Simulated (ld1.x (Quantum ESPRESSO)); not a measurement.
## zinc (Zn) ultrasoft: all-electron and pseudo phase curves

Zn (Z = 30), ultrasoft, made with ld1.x (Quantum ESPRESSO) 7.5 (PBE, fully relativistic). Core [Ar], reference 3d10 4s0 4p0 (charge +2). Waves: 4s (bound, empty): rcut 1.25, rcutus 1.50 bohr; 4s channel at -0.75 Ry: rcut 1.25, rcutus 1.50 bohr; 4p (bound, empty): rcut 2.35, rcutus 2.60 bohr; 4p channel at -0.35 Ry: rcut 2.35, rcutus 2.60 bohr; 3d (bound): rcut 0.85, rcutus 1.00 bohr; 3d channel at -1.6 Ry: rcut 0.85, rcutus 1.00 bohr. Local part: all-electron potential smoothed inside 1.80 bohr (lloc = -2). Core correction: none. Augmentation charge: built from norm-conserving waves at rcut, not smoothed further.

Open shells are filled in proportion to 2j + 1 (rel_dist='average').

The phase is arctan(r·u′/u) with u = r·R(r), unwrapped; energies in Ry, scanned from -4 to 5 Ry. A pole is an energy at which the radial function vanishes at the test radius. The pseudo phase is shifted by a multiple of π to meet the all-electron one at the reference energy, and phase errors are pseudo minus all-electron; the curves can meet again beyond the range given. Levels narrower than the energy grid can be missing from the lists of poles.

```csv
channel,radius (bohr),reference energy (Ry),"poles, all-electron","poles, pseudo",unbroken range about the reference energy with phases within 0.05 rad,phase error 1 Ry above the reference energy (rad)
s,2.84,-1.69,-0.93,-0.93,below 1.6,-0.000
p1/2,2.84,-1.16,0.00,0.00,below 2.3,+0.000
p3/2,2.84,-1.15,0.05,0.05,below 2.4,+0.000
d3/2,2.84,-2.28,"-2.25, 1.80","-2.25, 1.81",below 4.1,-0.000
d5/2,2.84,-2.26,"-2.23, 1.81","-2.23, 1.82",below 4.1,-0.000
```

The ghost test of this file was not conclusive. Its overlap operator is not positive definite in a basis up to 400 Ry (lowest eigenvalue s -0.0022), so the file is unfit for use: the generalised eigenproblem breaks down once the basis is large enough, and its test numbers describe a broken file.

Phases in the p3/2 channel:

| E (Ry) | all-electron | pseudo |
| --- | --- | --- |
| -4.00 | 1.345 | 1.344 |
| -3.76 | 1.332 | 1.332 |
| -3.52 | 1.317 | 1.317 |
| -3.28 | 1.300 | 1.299 |
| -3.04 | 1.278 | 1.278 |
| -2.80 | 1.250 | 1.249 |
| -2.56 | 1.212 | 1.212 |
| -2.32 | 1.160 | 1.160 |
| -2.08 | 1.080 | 1.080 |
| -1.84 | 0.944 | 0.944 |
| -1.60 | 0.674 | 0.674 |
| -1.36 | 0.078 | 0.078 |
| -1.12 | -0.711 | -0.711 |
| -0.88 | -1.142 | -1.142 |
| -0.64 | -1.342 | -1.342 |
| -0.40 | -1.452 | -1.452 |
| -0.16 | -1.524 | -1.524 |
| 0.08 | -1.576 | -1.576 |
| 0.32 | -1.619 | -1.619 |
| 0.56 | -1.656 | -1.656 |
| 0.80 | -1.692 | -1.692 |
| 1.04 | -1.729 | -1.729 |
| 1.28 | -1.770 | -1.770 |
| 1.52 | -1.819 | -1.820 |
| 1.76 | -1.883 | -1.886 |
| 2.00 | -1.974 | -1.982 |
| 2.24 | -2.119 | -2.141 |
| 2.48 | -2.379 | -2.443 |
| 2.72 | -2.877 | -3.038 |
| 2.96 | -3.550 | -3.735 |
| 3.20 | -4.007 | -4.132 |
| 3.44 | -4.243 | -4.330 |
| 3.68 | -4.375 | -4.442 |
| 3.92 | -4.458 | -4.515 |
| 4.16 | -4.514 | -4.566 |
| 4.40 | -4.556 | -4.606 |
| 4.64 | -4.588 | -4.637 |
| 4.88 | -4.614 | -4.664 |

Timing: the calculation behind this took 3 s (wall time) on one thread (processor not recorded).
